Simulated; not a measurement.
Species: Ce IV. Configuration: [Xe] 4f1.

Method: Dirac Kohn-Sham, LDA (Slater exchange, Perdew-Wang correlation), spin-unpolarised, spherical densities, point nucleus; open shells fill j = l - 1/2 first; computed with a radial shooting solver on a logarithmic mesh with Libxc functionals.

Energy parts (hartree):
total: -8857.2561
kinetic: 9501.1230
electron-nucleus: -21533.6389
Hartree: 3378.0251
exchange-correlation: -202.7653

Orbitals (lengths in bohr, moments of r in powers of bohr; r(max) is where P^2 peaks; r(90%) holds 90 % of the orbital's charge):
| orbital | occ. | eigenvalue (hartree) | <1/r> | r(90%) | r(max) | <r> |
|---|---|---|---|---|---|---|
| 1s1/2 | 2 | -1478.000 | 63.30 | 0.0443 | 0.01575 | 0.02459 |
| 2s1/2 | 2 | -237.3247 | 14.92 | 0.163 | 0.08929 | 0.1048 |
| 2p1/2 | 2 | -224.2117 | 14.91 | 0.145 | 0.06799 | 0.08798 |
| 2p3/2 | 4 | -207.8202 | 13.51 | 0.153 | 0.07325 | 0.09418 |
| 3s1/2 | 2 | -51.76828 | 5.381 | 0.410 | 0.2551 | 0.2787 |
| 3p1/2 | 2 | -46.20500 | 5.298 | 0.403 | 0.2417 | 0.2683 |
| 3p3/2 | 4 | -42.98539 | 4.947 | 0.420 | 0.2532 | 0.2805 |
| 3d3/2 | 4 | -33.22417 | 4.815 | 0.394 | 0.2032 | 0.2515 |
| 3d5/2 | 6 | -32.53199 | 4.726 | 0.399 | 0.2064 | 0.2553 |
| 4s1/2 | 2 | -11.15164 | 2.236 | 0.917 | 0.5934 | 0.6376 |
| 4p1/2 | 2 | -9.08567 | 2.133 | 0.956 | 0.6025 | 0.6562 |
| 4p3/2 | 4 | -8.38901 | 2.016 | 0.995 | 0.6272 | 0.6839 |
| 4d3/2 | 4 | -4.99169 | 1.798 | 1.11 | 0.6478 | 0.7390 |
| 4d5/2 | 6 | -4.86968 | 1.769 | 1.13 | 0.6559 | 0.7488 |
| 5s1/2 | 2 | -2.34567 | 0.8885 | 2.15 | 1.365 | 1.501 |
| 5p1/2 | 2 | -1.76813 | 0.7923 | 2.41 | 1.487 | 1.665 |
| 5p3/2 | 4 | -1.65996 | 0.7531 | 2.51 | 1.552 | 1.738 |
| 4f5/2 | 1 | -1.07068 | 1.239 | 1.79 | 0.7047 | 1.053 |
| 4f7/2 | 0 | -1.05801 | 1.229 | 1.81 | 0.7095 | 1.062 |

The highest occupied level is 4f5/2 at -29.135 eV. For comparison, the ionisation energy in NIST's Atomic Spectra Database is 36.91 eV (semi-empirical). In exact Kohn-Sham theory the highest level is minus the ionisation energy, but local and semilocal functionals leave it too shallow, through self-interaction and a potential that decays too fast; potentials with the right tail come closer. The density falls to 0.001 e/bohr^3 at r = 3.46 bohr.

Beside tabulated values, note that spin-unpolarised runs miss the spin-polarisation part of the exchange energy of open shells.

Run time: the run behind this took 0.14 s on one thread (processor not recorded).
